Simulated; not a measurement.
The numbers below are computed, except where a source is named.
Coulomb parameter of the 5f shell of the uranium ion U2+ in the model configuration [Rn] 5f2 6d2, as a second difference U = [E(n + 1) + E(n - 1) - 2 E(n)] / (1)^2 with all orbitals relaxed. "Bare": the charge of the atom changes with n. "Screened": the 6d shell takes up the change at fixed total charge, which measures U(5f,5f) + U(6d,6d) - 2 U(5f,6d). Code: a radial shooting solver on a logarithmic mesh with Libxc functionals. Model: scalar-relativistic Kohn-Sham, BLYP, spin-unpolarised, spherical densities, finite nucleus; Fermi nuclear charge, rms radius 5.8571 fm.

case,configuration,E - E(n) (eV)
start,[Rn] 5f2 6d2,0.000
bare +1,[Rn] 5f3 6d2,-13.617
bare -1,[Rn] 5f1 6d2,26.052
screened +1,[Rn] 5f3 6d1,-3.124
screened -1,[Rn] 5f1 6d3,5.407

U(bare) = 12.435 eV, U(screened by 6d) = 2.283 eV, against the Slater integral F0(5f,5f) = 17.981 eV with frozen orbitals.

Time and hardware: 5 timed runs behind this took 0.19 to 0.2 s of wall time each (median 0.2 s), on one thread (processor not recorded).
